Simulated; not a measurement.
Os4+, configuration [Xe] 4f14 5d4.

Method: Dirac Kohn-Sham, BLYP, spin-unpolarised, spherical densities, point nucleus; open shells fill j = l - 1/2 first; computed with a radial shooting solver on a logarithmic mesh with Libxc functionals.

Energy parts (hartree):
total: -17279.3349
kinetic: 19622.4048
electron-nucleus: -43183.3070
Hartree: 6622.0461
exchange-correlation: -340.4787

Orbitals (lengths in bohr, moments of r in powers of bohr; r(max) is where P^2 peaks):
| orbital | occ. | eigenvalue (hartree) | r(max) | small-component weight |
|---|---|---|---|---|
| 1s1/2 | 2 | -2712.943 | 0.01102 | 8.27e-02 |
| 2s1/2 | 2 | -473.5185 | 0.06358 | 1.88e-02 |
| 2p1/2 | 2 | -453.3827 | 0.04709 | 1.89e-02 |
| 2p3/2 | 4 | -397.0867 | 0.05415 | 1.69e-02 |
| 3s1/2 | 2 | -111.4557 | 0.1790 | 6.23e-03 |
| 3p1/2 | 2 | -102.4613 | 0.1674 | 6.17e-03 |
| 3p3/2 | 4 | -90.18480 | 0.1818 | 5.61e-03 |
| 3d3/2 | 4 | -75.13965 | 0.1421 | 5.50e-03 |
| 3d5/2 | 6 | -72.48063 | 0.1460 | 5.34e-03 |
| 4s1/2 | 2 | -24.82433 | 0.4052 | 2.08e-03 |
| 4p1/2 | 2 | -21.05256 | 0.4043 | 1.98e-03 |
| 4p3/2 | 4 | -18.16719 | 0.4344 | 1.77e-03 |
| 4d3/2 | 4 | -11.98442 | 0.4294 | 1.57e-03 |
| 4d5/2 | 6 | -11.45011 | 0.4388 | 1.51e-03 |
| 4f5/2 | 6 | -3.62310 | 0.4030 | 1.12e-03 |
| 4f7/2 | 8 | -3.51977 | 0.4078 | 1.10e-03 |
| 5s1/2 | 2 | -5.00300 | 0.9127 | 4.94e-04 |
| 5p1/2 | 2 | -3.82901 | 0.9710 | 4.18e-04 |
| 5p3/2 | 4 | -3.36468 | 1.051 | 3.60e-04 |
| 5d3/2 | 4 | -1.78353 | 1.281 | 2.13e-04 |
| 5d5/2 | 0 | -1.73254 | 1.315 | 2.03e-04 |

The highest occupied level is 5d3/2 at -48.532 eV. Summed over all electrons, <r^2> = 32.59 bohr^2, which gives a Langevin (diamagnetic) susceptibility term of -25.8 x 10^-6 cm^3/mol. For comparison, the ionisation energy in NIST's Atomic Spectra Database is 55 eV (theoretical). In exact Kohn-Sham theory the highest level is minus the ionisation energy, but local and semilocal functionals leave it too shallow, through self-interaction and a potential that decays too fast; potentials with the right tail come closer.

Beside tabulated values, note that spin-unpolarised runs miss the spin-polarisation part of the exchange energy of open shells.

The calculation behind this took 0.24 s of wall time on one thread (processor not recorded).
